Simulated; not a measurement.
Basis-set extrapolation for CH6O2Si2 (`[SiH3]OC1O[SiH2]1`) (PBE0-D4/def2-TZVP geometry, frozen core). Multiplicity 1, RHF reference.

|  | def2-TZVPP | def2-QZVPP |
| --- | --- | --- |
| HF | -769.056735 | -769.084664 |
| MP2 correlation | -0.879557 | -0.946528 |
| CCSD(T) correlation | -0.956006 | not run |

Energies in hartree. Use E(X) = E(∞) + A·exp(−7.88·√X) for Hartree–Fock and E(X) = E(∞) + B·X^(−2.97) for correlation, with X = 3 and 4, and add CCSD(T) minus MP2 of the smaller set to the MP2 limit.

Q: What is the CCSD(T) energy at the basis-set limit?

A: HF limit: -769.084664 + (-0.027929) × 0.13774 = -769.08851. MP2 limit: -0.946528 + (-0.066971) × 0.74074 = -0.99614. Higher-order term: -0.956006 − (-0.879557) = -0.07645. Total: -770.16110 hartree, 4.04 eV below CCSD(T)/def2-TZVPP.

Wall-clock times of runs on this molecule (11 atoms): PBE0-D4/def2-TZVPP single point, 3.2 s; CCSD(T)/def2-TZVPP single point, 2.9 min. They ran on 4 threads of Arm Neoverse V2. The hosts were shared with other jobs. The program was a development build.
